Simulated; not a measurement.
Reaction R1 + R2 → P1, each structure at its B3LYP-D3(BJ)/def2-SVP stationary point, reached from a drawn start (curvature not checked).
P1, CH3F3O4S (SMILES O.O=S(=O)(O)C(F)(F)F) (charge 0, multiplicity 1):
```xyz
12

H      1.23155    -0.35541    -0.91542
O      0.84343     0.56110    -1.15025
S      0.16392     1.14695     0.15957
O      0.78009     0.54793     1.34660
O     -0.02643     2.57122     0.01517
C     -1.51538     0.33369     0.02769
F     -2.23429     0.62614     1.09996
F     -2.14741     0.73710    -1.06098
F     -1.34238    -0.99565    -0.03331
O      1.66311    -1.65905    -0.13446
H      0.92252    -2.28265    -0.09755
H      1.66137    -1.23147     0.74300
```
R1: CHF3O3S (SMILES O=S(=O)(O)C(F)(F)F), charge 0, multiplicity 1.
R2: H2O (SMILES O), charge 0, multiplicity 1.

P less R. No zero-point or thermal terms. One arrangement of each flexible species, with no search for the lowest. No counterpoise correction.

Correlated levels freeze the cores.

Run with Gaussian orbitals. All values are computed, each at the level named.

Total energies in hartree:

```json
[
 {"structure": "P1", "PBE/def2-TZVPPD": "-1038.048811", "B3LYP/def2-TZVPPD": "-1038.839451", "CCSD(T)/aug-cc-pV(D+d)Z": "-1036.751225"},
 {"structure": "R1", "PBE/def2-TZVPPD": "-961.646562", "B3LYP/def2-TZVPPD": "-962.353730", "CCSD(T)/aug-cc-pV(D+d)Z": "-960.456789"},
 {"structure": "R2", "PBE/def2-TZVPPD": "-76.383606", "B3LYP/def2-TZVPPD": "-76.469316", "CCSD(T)/aug-cc-pV(D+d)Z": "-76.273886"}
]
```

Task: Work out the reaction energy at each level in meV (1 hartree = 27211.38625 meV), and say how far PBE/def2-TZVPPD lies from CCSD(T)/aug-cc-pV(D+d)Z.

Result: 
- PBE/def2-TZVPPD: (-1038.048811) − (-961.646562) − (-76.383606) = -0.018643 hartree = -507.3 meV
- B3LYP/def2-TZVPPD: (-1038.839451) − (-962.353730) − (-76.469316) = -0.016405 hartree = -446.4 meV
- CCSD(T)/aug-cc-pV(D+d)Z: (-1036.751225) − (-960.456789) − (-76.273886) = -0.020550 hartree = -559.2 meV
PBE/def2-TZVPPD less CCSD(T)/aug-cc-pV(D+d)Z: 51.9 meV. CCSD(T)/aug-cc-pV(D+d)Z is the level counted from, the highest shown, and no exact or measured value.
